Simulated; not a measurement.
Results of a calculation; reference values are marked as such.
Q: The mean radii <r> (bohr) of the occupied orbitals of an atom or ion are listed with their occupations. Level of theory: Dirac Kohn-Sham, exchange-only LDA, spin-unpolarised, spherical densities, finite nucleus; Fermi nuclear charge, rms radius of each element as measured or else 0.836 A^(1/3) + 0.57 fm (a radial shooting solver on a logarithmic mesh with Libxc functionals).

| orbital | occ. | <r> |
|---|---|---|
| 1s1/2 | 2 | 0.01089 |
| 2s1/2 | 2 | 0.04473 |
| 2p1/2 | 2 | 0.03524 |
| 2p3/2 | 4 | 0.04758 |
| 3s1/2 | 2 | 0.1177 |
| 3p1/2 | 2 | 0.1093 |
| 3p3/2 | 4 | 0.1313 |
| 3d3/2 | 4 | 0.1122 |
| 3d5/2 | 6 | 0.1184 |
| 4s1/2 | 2 | 0.2528 |
| 4p1/2 | 2 | 0.2487 |
| 4p3/2 | 4 | 0.2897 |
| 4d3/2 | 4 | 0.2818 |
| 4d5/2 | 6 | 0.2931 |
| 4f5/2 | 6 | 0.2731 |
| 4f7/2 | 8 | 0.2784 |
| 5s1/2 | 2 | 0.5029 |
| 5p1/2 | 2 | 0.5131 |
| 5p3/2 | 4 | 0.5919 |
| 5d3/2 | 4 | 0.6278 |
| 5d5/2 | 6 | 0.6511 |
| 6s1/2 | 2 | 0.9807 |
| 6p1/2 | 1.66667 | 1.031 |
| 5f5/2 | 3 | 0.7437 |
| 5f7/2 | 4 | 0.7562 |
| 6p3/2 | 3.33333 | 1.173 |
| 7p1/2 | 0.333333 | 1.842 |
| 7p3/2 | 0.666667 | 2.034 |

Name the element and its charge. Open shells, if any, are shared by 2j + 1.

A: Z = 106, seaborgium, charge +13: Sg13+ in [Hg] 5f7 6p5 7p1. The 1s radius gives Z: for a bare nucleus <r> = (2 gamma + 1)/(2Z) with gamma = sqrt(1 - (Z/c)^2), 0.0107 bohr for Z = 106, and screening makes it slightly larger (0.01089 here). The occupations add up to 93, and the charge is Z minus that.

Time and hardware: the run behind this took 0.16 s of wall time on one thread (processor not recorded).
